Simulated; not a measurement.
Removal energies from the polonium ion Po4+, [Hg], by Delta-SCF beside the eigenvalue of the level emptied. All-electron calculation, scalar-relativistic Kohn-Sham, r2SCAN, spin-polarised, spherical densities, finite nucleus; meta-GGA in the generalised Kohn-Sham scheme; Fermi nuclear charge, rms radius of each element as measured or else 0.836 A^(1/3) + 0.57 fm. Program: a radial shooting solver on a logarithmic mesh with Libxc functionals. Open shells are filled with parallel spins first.

removed from,final configuration,Delta-SCF (eV),-eigenvalue (eV)
6s,[Xe] 4f14 5d10 6s1,58.952,53.966
5d,[Xe] 4f14 5d9 6s2,82.707,74.364
5p,[Kr] 4d10 4f14 5s2 5p5 5d10 6s2,158.91,149.42
5s,[Kr] 4d10 4f14 5s1 5p6 5d10 6s2,225.82,215.72

Time and hardware: 5 timed runs behind this needed 0.37 to 0.39 s of wall time each (median 0.38 s), on one thread (processor not recorded).
